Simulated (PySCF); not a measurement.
## Finite-field polarisability of Mn⁺ (manganese, charge +1)

[Ar] 3d5 4s1, high-spin 7S determinant. Calculation: PySCF 2.14, in x2c-TZVPPall with one added diffuse shell each of s, p, d, f type (7s6p5d3f1g, 80 functions); the spin-free X2C one-electron Hamiltonian (Gaussian nucleus). Frozen: [Ar]. Energy changes in a uniform field (μhartree):

| axis | F (au) | HF | MP2 | CCSD | CCSD(T) |
| --- | --- | --- | --- | --- | --- |
| x | 0.0023 | -102.854 | -92.890 | -93.742 | -93.524 |
| x | 0.0046 | -411.276 | -371.509 | -374.894 | -374.023 |

Q: Derive α along x at CCSD(T) from the two fields.

A: With ΔE = −αF²/2 − γF⁴/24, α = −(16 ΔE(F) − ΔE(2F))/(6F²) = 35.36 bohr³.

Q: And the mean polarisability at each level?

A: HF 38.89, MP2 35.12, CCSD 35.44, CCSD(T) 35.36 bohr³.
